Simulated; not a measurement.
Reaction (substitution at a C–C bond): `CC(C)[O][AlH2]` + `BN[SiH3]` → `BN(C)[SiH3]` + `CC[O][AlH2]`

Gas-phase electronic energies from the program, PBE0-D4/def2-TZVP geometries. CCSD(T)/CBS adds triple-zeta CCSD(T) − MP2 to the extrapolated MP2 energy (def2 sets, frozen cores). Functionals use def2-TZVPP. B3LYP here is the variant with VWN-RPA as its local correlation; programs differ in this. HSE06 is defined as in plane-wave codes. Each species was taken in one conformer, which may not be the lowest.

`CC(C)[O][AlH2]`:

Z-matrix (Å, degrees):
```
C
C 1 1.517
H 1 1.093 2 110.9
H 1 1.091 2 110.3 3 120.4
H 1 1.094 2 110.3 3 -120.0
C 2 1.517 1 111.9 3 60.7
O 2 1.403 1 109.2 3 -174.6
H 2 1.099 1 108.1 3 -58.6
H 6 1.093 2 111.1 1 -179.7
H 6 1.093 2 110.7 1 -59.7
H 6 1.094 2 110.7 1 60.1
Al 7 1.681 2 142.1 1 -117.0
H 12 1.578 7 115.3 2 178.3
H 12 1.585 7 121.3 2 -1.9
```

`BN[SiH3]`:

Z-matrix (Å, degrees):
```
Si
N 1 1.745
H 1 1.487 2 110.4
H 1 1.480 2 107.6 3 -120.5
H 1 1.487 2 110.4 3 119.0
B 2 1.399 1 126.7 3 120.4
H 2 1.011 1 116.7 3 -59.6
H 6 1.198 2 119.6 1 -180.0
H 6 1.198 2 119.0 1 -0.0
```

`BN(C)[SiH3]`:

```xyz
12

B     0.491   -0.091   -1.564
N     0.147   -0.048   -0.212
C     1.050   -0.529    0.827
Si   -1.388    0.584    0.345
H    -0.287    0.317   -2.379
H     1.558   -0.536   -1.885
H     1.970   -0.897    0.375
H     1.304    0.271    1.530
H     0.594   -1.343    1.399
H    -2.110   -0.475    1.102
H    -2.185    1.029   -0.818
H    -1.144    1.717    1.279
```

`CC[O][AlH2]`:

```xyz
11

C    -0.784    0.063   -1.432
C    -0.056   -0.713   -0.357
O     0.872    0.101    0.308
Al    1.012    0.656    1.895
H    -0.072    0.490   -2.141
H    -1.470   -0.589   -1.978
H    -1.364    0.881   -0.996
H     0.483   -1.553   -0.810
H    -0.782   -1.141    0.350
H    -0.083    0.216    2.955
H     2.245    1.588    2.206
```

| level | ΔE (kcal/mol) | difference from CCSD(T)/CBS |
| --- | --- | --- |
| LDA (SPW92) | 10.6 | -0.5 |
| PBE-D4 | 9.9 | -1.2 |
| revPBE-D4 | 9.6 | -1.5 |
| BLYP-D4 | 9.4 | -1.7 |
| r2SCAN-D4 | 11.2 | 0.1 |
| B97M-V | 11.6 | 0.5 |
| PBE0-D4 | 10.5 | -0.6 |
| B3LYP-D4 | 10.0 | -1.1 |
| r2SCANh-D4 | 11.3 | 0.2 |
| r2SCAN0-D4 | 11.5 | 0.4 |
| HSE06-D4 | 10.5 | -0.6 |
| BHLYP-D4 | 10.7 | -0.4 |
| CAM-B3LYP-D4 | 10.6 | -0.5 |
| ωB97X-V | 10.7 | -0.4 |
| ωB97M-V | 11.1 | 0.0 |
| PBE | 9.7 | -1.4 |
| revPBE | 9.4 | -1.7 |
| BLYP | 9.2 | -1.9 |
| r2SCAN | 11.2 | 0.1 |
| PBE0 | 10.4 | -0.7 |
| B3LYP | 9.9 | -1.2 |
| r2SCANh | 11.3 | 0.2 |
| r2SCAN0 | 11.4 | 0.3 |
| HSE06 | 10.4 | -0.7 |
| BHLYP | 10.6 | -0.5 |
| CAM-B3LYP | 10.4 | -0.7 |
| LC-ωPBE | 10.9 | -0.2 |
| RPA@PBE/def2-TZVPP | 9.8 | -1.3 |
| HF/def2-SVP | 10.5 | -0.6 |
| MP2/def2-SVP | 10.9 | -0.2 |
| CCSD/def2-SVP | 10.4 | -0.7 |
| CCSD(T)/def2-SVP | 10.3 | -0.8 |
| HF/def2-TZVPP | 11.0 | -0.1 |
| MP2/def2-TZVPP | 11.1 | 0.0 |
| SCS-MP2/def2-TZVPP | 10.5 | -0.6 |
| CCSD(T)/def2-TZVPP | 10.7 | -0.4 |
| HF/def2-QZVPP | 10.9 | -0.2 |
| MP2/def2-QZVPP | 11.3 | 0.2 |
| SCS-MP2/def2-QZVPP | 10.7 | -0.4 |
| CCSD/CBS(def2) | 11.3 | 0.2 |
| CCSD(T)/CBS | 11.1 | 0 |

Q: What do rigid-rotor, harmonic-oscillator terms from PBE0-D4/def2-TZVP frequencies (298.15 K, 1 bar) make of the CCSD(T)/CBS value? (Best estimate.)

A: the program gave: ΔZPE = +0.1 kcal/mol, ΔH = +11.3 kcal/mol, ΔS = -1 J/(mol·K), ΔG = +11.4 kcal/mol. Modes under 50 cm⁻¹ make the entropy rough.

Largest T1 diagnostic among the species: 0.012.

Leaving LDA and LC-ωPBE aside and taking each functional with its dispersion term where it has one, the values spread over 2.2 kcal/mol, from BLYP-D4 to B97M-V. LDA lies +0.8 kcal/mol from PBE without D4. From BLYP to BHLYP (50 % exact exchange), in def2-TZVPP and without D4, ΔE moves by +1.5 kcal/mol. At CCSD(T), def2-SVP lies −0.8 kcal/mol from the extrapolated value and def2-TZVPP −0.4 kcal/mol.

CCSD(T)/CBS has its own doubt, a few kJ/mol and more with outer-core shells, so smaller differences from it don't rank the levels.

Wall times of runs on species here (9 to 14 atoms): LC-wPBE/def2-TZVPP single point (2 runs), 1.1 to 3.6 s each on 4 threads; PBE0-D4/def2-TZVPP single point (4 runs), 1 to 4.9 s each on 2 to 4 threads; CCSD(T)/def2-SVP single point (4 runs), 0.65 to 9 s each on 2 to 4 threads; r2SCAN-D4/def2-TZVPP single point (4 runs), 1.9 to 9 s each on 2 to 4 threads; wB97M-V/def2-TZVPP single point (4 runs), 3.9 to 21 s each on 2 to 4 threads; CCSD(T)/def2-TZVPP single point (4 runs), 13 s to 11 min each on 2 to 4 threads. They ran on Arm Neoverse V1 or Arm Neoverse V2 (where recorded). Some hosts were shared, so the times are rough. The program was a development build.
